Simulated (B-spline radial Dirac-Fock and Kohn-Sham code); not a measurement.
The computed values come from a radial atomic solver: a relativistic central-field model (Hartree-Slater potential of the initial state, Latter tail, multipole expansion of the photon field, Dirac-Fock thresholds). Kinetic energies are from the vacuum level. Open shells are spread statistically over j, without multiplet splitting. Without correlation, outer binding energies are uncertain by a few eV, most for open f shells.

Q: A free atom or ion in its tabulated ground configuration is ionised with 2050 eV photons and gives these photoelectron lines. Identify it and assign the lines.

| kinetic energy (eV) | relative cross section |
| --- | --- |
| 395.3 | 100.0 |
| 1852.2 | 5.6 |
| 1894.8 | 0.85 |
| 1895.3 | 1.7 |

A: Al⁴⁺, [He] 2s2 2p5. Binding energies are hν less the kinetic energy: 1s 1654.7 eV, 2s 197.8 eV, 2p1/2 155.2 eV, 2p3/2 154.7 eV.

Q: A free atom or ion in its tabulated ground configuration is ionised with Cu Kα (8047.8 eV) photons and gives these photoelectron lines. Identify it and assign the lines.

| kinetic energy (eV) | relative cross section |
| --- | --- |
| 1072.6 | 55.4 |
| 1829.6 | 78.1 |
| 2218.5 | 100.0 |
| 5215.9 | 4.7 |
| 5454.6 | 6.0 |
| 6084.2 | 16.1 |
| 6452.7 | 15.9 |
| 6557.5 | 20.4 |
| 7042.7 | 6.4 |
| 7072.4 | 7.7 |
| 7252.9 | 1.5 |
| 7358.5 | 1.9 |
| 7531.6 | 4.5 |
| 7686.6 | 3.7 |
| 7712.0 | 4.7 |
| 7871.7 | 0.42 |
| 7895.2 | 1.2 |
| 7900.1 | 1.4 |
| 7909.3 | 0.93 |
| 7953.9 | 0.12 |
| 7957.1 | 0.15 |

A: Mt⁷⁺, [Rn] 5f14 6d2. Binding energies are hν less the kinetic energy: 3p3/2 6975.2 eV, 3d3/2 6218.2 eV, 3d5/2 5829.3 eV, 4s 2831.9 eV, 4p1/2 2593.2 eV, 4p3/2 1963.6 eV, 4d3/2 1595.1 eV, 4d5/2 1490.3 eV, 4f5/2 1005.1 eV, 4f7/2 975.4 eV, 5s 794.9 eV, 5p1/2 689.3 eV, 5p3/2 516.2 eV, 5d3/2 361.2 eV, 5d5/2 335.8 eV, 6p1/2 176.1 eV, 5f5/2 152.6 eV, 5f7/2 147.7 eV, 6p3/2 138.5 eV, 6d3/2 93.89 eV, 6d5/2 90.69 eV.
